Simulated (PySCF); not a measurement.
A species of formula C5H14GaN has this rotational fingerprint, computed with PBE0-D3(BJ)/def2-SVP geometry optimisation, gas phase (PySCF 2.14.0):

```
Rotational constants : A = 2609, B = 1141, C = 891.5 MHz
Dipole components    : |μa| = 4.66 D, |μb| = 1.96 D, |μc| = 0.88 D
Inertial defect      : -69.90 u·Å²
κ                    : -0.71
```

Question: Which candidate fits, each taken in the one conformer that was computed?
A. `[CH3:1][CH2:2]/[CH:3]=[C:4](\[CH3:5])[GaH2-:6][NH3+:7]` with C1–C2–C3–C4 -174°, C3–C4–Ga6–N7 100°
B. `[CH2:1]=[CH:2][CH2:3][N+:4]([CH3:5])([CH3:6])[GaH3-:7]` with C1–C2–C3–N4 113°, C2–C3–N4–C5 -63°
C. `[CH2:1]=[CH:2][CH2:3][C@@H:4]([CH3:5])[GaH2-:6][NH3+:7]` with C1–C2–C3–C4 -112°, C2–C3–C4–C5 -72°, C3–C4–Ga6–N7 159°
D. `[CH3:1][N+:2]1([CH3:3])[CH2:4][CH2:5][CH2:6][GaH2-:7]1` with C1–N2–C4–C5 75°, N2–C4–C5–C6 55°, C4–C5–C6–Ga7 -35°, C5–C6–Ga7–N2 10°
E. `[CH3:1][N+:2]([CH3:3])([GaH3-:4])[CH:5]1[CH2:6][CH2:7]1` with C1–N2–C5–C6 83°
F. `[CH3:1][CH2:2][C@@H:3]1[CH2:4][C@H:5]1[GaH2-:6][NH3+:7]` with C1–C2–C3–C4 152°, C4–C5–Ga6–N7 132°

Answer: C. It is C=CC[C@@H](C)[GaH2-][NH3+], an asymmetric top, point group C1. The candidates at the same level (rigid rotor, commonest isotopes):

```csv
SMILES,A (MHz),B (MHz),C (MHz),μa (D),μb (D),μc (D),Δ (u·Å²),point group,rotor
CC[C@@H]1C[C@H]1[GaH2-][NH3+],2580,1038,788.5,1.43,4.60,0.18,-41.71,C1,asymmetric top
C=CC[C@@H](C)[GaH2-][NH3+],2609,1141,891.5,4.66,1.96,0.88,-69.90,C1,asymmetric top
C[N+](C)([GaH3-])C1CC1,2226,1368,1124,3.96,2.36,0.02,-147.11,near Cs,asymmetric top
C[N+]1(C)CC[CH2][GaH2-]1,2242,1698,1244,3.93,1.28,0.03,-116.70,C1,asymmetric top
CC/C=[C](\C)[GaH2-][NH3+],2962,744.7,708.4,1.28,0.77,4.75,-135.86,C1,near-prolate asymmetric top
C=CC[N+](C)(C)[GaH3-],3334,866.7,826.4,4.70,1.75,0.23,-123.12,C1,near-prolate asymmetric top
```

`C=CC[N+](C)(C)[GaH3-]` has A 28 % too high; `CC/C=[C](\C)[GaH2-][NH3+]` has B 35 % too low; `CC[C@@H]1C[C@H]1[GaH2-][NH3+]` has C 12 % too low; `C[N+]1(C)CC[CH2][GaH2-]1` has B 49 % too high; `C[N+](C)([GaH3-])C1CC1` has C 26 % too high. No structure here is proved a minimum.

Run times: 6 timed runs behind this (PBE0-D3(BJ)/def2-SVP geometry optimisation; inputs of 21 atoms) took 4.6 to 8.5 min of wall time each (median 6.5 min), on one thread of various AMD EPYC, Arm Neoverse and Intel Xeon processors (where recorded). Some hosts were shared with other jobs, which can slow a run.
